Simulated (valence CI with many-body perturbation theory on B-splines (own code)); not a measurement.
**E1 line list for Og¹¹¹⁺**

Calculated by configuration interaction combined with many-body perturbation theory (CI+MBPT): five valence electrons over a frozen Dirac-Fock core [He], radial functions for each j: 9 s, 9 p, 8 d, 6 f, 3 g, 1 h, with the one-electron correlation potential Σ1, the two-electron term Σ2, the three-electron term Σ3, Breit, model QED; selected CI, second order for the rest (own B-spline code, finite nucleus).

The last digits are not significant, and no measured levels were compared; by estimate large intervals hold to a few tenths of a per cent, small ones and those within an open d or f shell to about a per cent. Among the levels kept, up to 590 cm⁻¹ of a level comes from second order outside the variational space, and about a tenth of that is noise between levels of different J, which matters for small intervals. The start configuration was taken from a lighter ion of the sequence.

Lines 201 to 231 of 231 in falling wavelength, among levels below 308250 × 10³ cm⁻¹, chosen from the strongest by gf and those to the six lowest levels. Wavelengths and rates use the calculated energies. Electric multipoles are in the length gauge, E1 and E2 with the static RPA response of the core. Weak lines are less certain than strong ones. Lines between different terms over intervals too small for the method are left out, as are lines whose strength nearly cancels. The highest levels of a list are the least certain.

Levels are named by their leading jj configuration (3d3/2^4 stands for four electrons in 3d with j = 3/2), which in mixed levels can hold well under half, so a name can repeat and another be missing. Letters in brackets count levels of one name in rising energy.

```
λ vac (Å)                               Upper                       Lower   A (s⁻¹)  S (a.u.)
   0.5893  (2s 2p1/2^2 2p3/2 3p1/2) J=3/2 [a]  (2s^2 2p1/2 2p3/2^2) J=1/2  3.90e+11  1.57e-07
   0.5861      (2s 2p1/2^2 2p3/2 3p1/2) J=5/2  (2s^2 2p1/2 2p3/2^2) J=5/2  1.57e+12  9.33e-07
   0.5859      (2s 2p1/2^2 2p3/2 3p1/2) J=5/2  (2s^2 2p1/2 2p3/2^2) J=3/2  1.60e+11  9.52e-08
   0.5857  (2s 2p1/2^2 2p3/2 3p1/2) J=3/2 [a]  (2s^2 2p1/2 2p3/2^2) J=5/2  8.73e+10  3.46e-08
   0.5855  (2s 2p1/2^2 2p3/2 3p1/2) J=3/2 [a]  (2s^2 2p1/2 2p3/2^2) J=3/2  6.12e+12  2.42e-06
   0.5844      (2s 2p1/2^2 2p3/2 3p1/2) J=1/2  (2s^2 2p1/2 2p3/2^2) J=1/2  5.86e+11  1.15e-07
   0.5844  (2s 2p1/2^2 2p3/2 3p1/2) J=3/2 [b]  (2s^2 2p1/2 2p3/2^2) J=1/2  1.70e+12  6.69e-07
   0.5809  (2s 2p1/2^2 2p3/2 3p1/2) J=3/2 [b]  (2s^2 2p1/2 2p3/2^2) J=5/2  2.65e+12  1.02e-06
   0.5807      (2s 2p1/2^2 2p3/2 3p1/2) J=1/2  (2s^2 2p1/2 2p3/2^2) J=3/2  1.88e+12  3.64e-07
   0.5807  (2s 2p1/2^2 2p3/2 3p1/2) J=3/2 [b]  (2s^2 2p1/2 2p3/2^2) J=3/2  1.91e+12  7.39e-07
   0.5784          (2s^2 2p1/2^2 5p1/2) J=1/2  (2s 2p1/2^2 2p3/2^2) J=1/2  4.68e+09  8.93e-10
   0.5632             (2s^2 2p1/2^2 5s) J=1/2  (2s^2 2p1/2 2p3/2^2) J=1/2  2.15e+09  3.79e-10
   0.5598             (2s^2 2p1/2^2 5s) J=1/2  (2s^2 2p1/2 2p3/2^2) J=3/2  1.04e+10  1.80e-09
   0.4909          (2s^2 2p1/2^2 3d3/2) J=3/2  (2s^2 2p1/2^2 2p3/2) J=3/2  1.74e+15  4.05e-04
   0.4754          (2s^2 2p1/2^2 3d5/2) J=5/2  (2s^2 2p1/2^2 2p3/2) J=3/2  1.02e+16  3.24e-03
   0.4010        (2s 2p1/2 2p3/2^3) J=3/2 [a]  (2s^2 2p1/2^2 2p3/2) J=3/2  3.27e+11  4.16e-08
   0.4006            (2s 2p1/2 2p3/2^3) J=5/2  (2s^2 2p1/2^2 2p3/2) J=3/2  2.72e+10  5.19e-09
   0.3984        (2s 2p1/2 2p3/2^3) J=3/2 [b]  (2s^2 2p1/2^2 2p3/2) J=3/2  7.65e+11  9.55e-08
   0.3983            (2s 2p1/2 2p3/2^3) J=1/2  (2s^2 2p1/2^2 2p3/2) J=3/2  1.31e+12  8.18e-08
   0.3851             (2s^2 2p1/2^2 4s) J=1/2  (2s^2 2p1/2^2 2p3/2) J=3/2  9.41e+14  5.31e-05
   0.3632          (2s^2 2p1/2^2 4d3/2) J=3/2  (2s^2 2p1/2^2 2p3/2) J=3/2  5.22e+14  4.94e-05
   0.3594          (2s^2 2p1/2^2 4d5/2) J=5/2  (2s^2 2p1/2^2 2p3/2) J=3/2  3.38e+15  4.65e-04
   0.3474     (2s^2 2p1/2 2p3/2 3s) J=3/2 [a]  (2s^2 2p1/2^2 2p3/2) J=3/2  1.66e+14  1.37e-05
   0.3473         (2s^2 2p1/2 2p3/2 3s) J=5/2  (2s^2 2p1/2^2 2p3/2) J=3/2  3.69e+14  4.58e-05
   0.3472         (2s^2 2p1/2 2p3/2 3s) J=1/2  (2s^2 2p1/2^2 2p3/2) J=3/2  3.88e+14  1.60e-05
   0.3471     (2s^2 2p1/2 2p3/2 3s) J=3/2 [b]  (2s^2 2p1/2^2 2p3/2) J=3/2  2.37e+14  1.96e-05
   0.3415      (2s 2p1/2^2 2p3/2 3p1/2) J=5/2  (2s^2 2p1/2^2 2p3/2) J=3/2  5.26e+15  6.21e-04
   0.3414  (2s 2p1/2^2 2p3/2 3p1/2) J=3/2 [a]  (2s^2 2p1/2^2 2p3/2) J=3/2  2.14e+15  1.68e-04
   0.3397      (2s 2p1/2^2 2p3/2 3p1/2) J=1/2  (2s^2 2p1/2^2 2p3/2) J=3/2  5.26e+15  2.03e-04
   0.3397  (2s 2p1/2^2 2p3/2 3p1/2) J=3/2 [b]  (2s^2 2p1/2^2 2p3/2) J=3/2  3.11e+15  2.41e-04
   0.3325             (2s^2 2p1/2^2 5s) J=1/2  (2s^2 2p1/2^2 2p3/2) J=3/2  4.02e+14  1.46e-05
```

The run behind this took 2 min (wall time) on one thread of Arm Neoverse V2. The host was shared with other jobs.
